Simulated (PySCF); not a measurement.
A species of formula C6H18N2Si has this rotational fingerprint, computed with PBE0/pcSseg-1 in PySCF (dipole) on a GFN2-xTB geometry, gas phase:

```
Rotational constants : A = 1619, B = 896.1, C = 685.0 MHz
Dipole components    : |μa| = 0.33 D, |μb| = 0.88 D, |μc| = 0.97 D
Inertial defect      : -138.33 u·Å²
κ                    : -0.55
```

**Question.** Which candidate fits, each taken in the one conformer that was computed?
A. `[CH3:1][N:2]([SiH3:3])[N:4]([CH3:5])[C:6]([CH3:7])([CH3:8])[CH3:9]` with C1–N2–N4–C5 58°
B. `[CH3:1][CH2:2][CH2:3][NH:4][N:5]([CH3:6])[SiH:7]([CH3:8])[CH3:9]` with C1–C2–C3–N4 174°, C2–C3–N4–N5 -179°, C3–N4–N5–C6 92°, N4–N5–Si7–C8 -41°
C. `[CH3:1][CH2:2][N:3]([CH2:4][CH:5]([CH3:6])[CH3:7])[NH:8][SiH3:9]` with C1–C2–N3–C4 171°, C2–N3–C4–C5 -168°, N3–C4–C5–C6 60°, C2–N3–N8–Si9 124°
D. `[CH3:1][CH2:2][CH2:3][NH:4][NH:5][Si:6]([CH3:7])([CH3:8])[CH3:9]` with C1–C2–C3–N4 -65°, C2–C3–N4–N5 -71°, C3–N4–N5–Si6 -96°
E. `[CH3:1][CH2:2][N:3]([N:4]([CH3:5])[CH3:6])[SiH:7]([CH3:8])[CH3:9]` with C1–C2–N3–N4 80°, C2–N3–N4–C5 -121°, C2–N3–Si7–C8 92°

**Answer.** C. It is CCN(CC(C)C)N[SiH3], an asymmetric top, point group C1. The candidates at the same level (rigid rotor, commonest isotopes):

| SMILES | A (MHz) | B (MHz) | C (MHz) | μa (D) | μb (D) | μc (D) | Δ (u·Å²) | point group | rotor |
| --- | --- | --- | --- | --- | --- | --- | --- | --- | --- |
| CCCNN(C)[SiH](C)C | 2315 | 648.9 | 561.6 | 0.11 | 0.56 | 0.17 | -97.29 | C1 | near-prolate asymmetric top |
| CN([SiH3])N(C)C(C)(C)C | 1950 | 954.9 | 917.2 | 0.71 | 1.10 | 0.19 | -237.47 | C1 | near-prolate asymmetric top |
| CCN(CC(C)C)N[SiH3] | 1619 | 896.1 | 685.0 | 0.33 | 0.88 | 0.97 | -138.33 | C1 | asymmetric top |
| CCN(N(C)C)[SiH](C)C | 1482 | 1048 | 906.2 | 0.02 | 0.04 | 0.17 | -265.48 | C1 | asymmetric top |
| CCCNN[Si](C)(C)C | 2287 | 624.6 | 616.1 | 0.70 | 0.32 | 0.34 | -209.82 | C1 | near-prolate asymmetric top |

`CCCNN[Si](C)(C)C` has A 41 % too high; `CCCNN(C)[SiH](C)C` has A 43 % too high; `CN([SiH3])N(C)C(C)(C)C` has C 34 % too high; `CCN(N(C)C)[SiH](C)C` has C 32 % too high. No structure here is proved a minimum.

Time and hardware: 5 timed runs behind this (PBE0/pcSseg-1 NMR shielding; inputs of 27 atoms) took 57 s to 2.9 min of wall time each (median 69 s), on one thread of Arm Neoverse V1 or Intel Xeon Platinum 8488C (where recorded). Some hosts were shared with other jobs, which can slow a run.
